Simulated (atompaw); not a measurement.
**How hard is this manganese PAW (atompaw) potential?**

* Element: Mn (Z = 25)
* Generator: atompaw 4.2.0.5
* Type: PAW
* Functional: LDA (PW92)
* Relativity: scalar-relativistic
* Frozen core: [Ar]
* Valence charge: 7
* Reference configuration: 3d5 4s1.75 4p0.25
* Partial waves: 4s (bound): rc 3.00 bohr; 4s channel at 0.6 Ry: rc 3.00 bohr; 4p (bound): rc 3.00 bohr; 4p channel at 0.95 Ry: rc 3.00 bohr; 3d (bound): rc 1.80 bohr; 3d channel at -0.1 Ry: rc 1.80 bohr
* Local potential: vpsmatchnc scheme with l = 3 at 0 Ry, radius 2.70 bohr
* Core correction: smooth core density matched at 2.60 bohr
* Augmentation charge: sinc compensation charge, radius 2.20 bohr; PAW radius 3.00 bohr; waves and projectors: custom polynom2 7 10 vanderbiltortho

The pseudo-atom Hamiltonian at the reference potential is diagonalised in spherical Bessel functions j_l(qr) that vanish at 20 bohr, with q² up to the cutoff. All-electron valence levels (Ry): 4s -0.4083, 4p -0.1243, 3d -0.5455.

How do the lowest levels (Ry) of each channel move with the cutoff, and are there ghosts?

```tsv
cutoff (Ry)	s #1	s #2	p #1	p #2	d #1	d #2	f #1	f #2	Σ f·Δε (mRy)
8	-0.4080	-0.0084	-0.1240	0.0352	-0.0348	0.0576	0.1007	0.2234	2553.8
15	-0.4082	-0.0084	-0.1243	0.0352	-0.4805	0.0479	0.1007	0.2234	324.8
25	-0.4083	-0.0084	-0.1243	0.0351	-0.5447	0.0476	0.1007	0.2234	3.9
40	-0.4083	-0.0084	-0.1243	0.0351	-0.5451	0.0476	0.1007	0.2234	1.8
50	-0.4083	-0.0084	-0.1243	0.0351	-0.5451	0.0476	0.1007	0.2234	1.6
70	-0.4083	-0.0084	-0.1243	0.0351	-0.5452	0.0476	0.1007	0.2234	1.3
100	-0.4083	-0.0084	-0.1243	0.0351	-0.5452	0.0476	0.1007	0.2234	1.1
140	-0.4083	-0.0084	-0.1243	0.0351	-0.5453	0.0476	0.1007	0.2234	0.5
400	-0.4083	-0.0084	-0.1243	0.0351	-0.5454	0.0476	0.1007	0.2234	0.0
```

Result: no extra level below or beside the all-electron valence levels (s, p, d, f tested); 10 mRy is reached at 25 Ry and 1 mRy at 110 Ry.

The atompaw run behind this took 7.9 s (wall time) on one thread (processor not recorded).
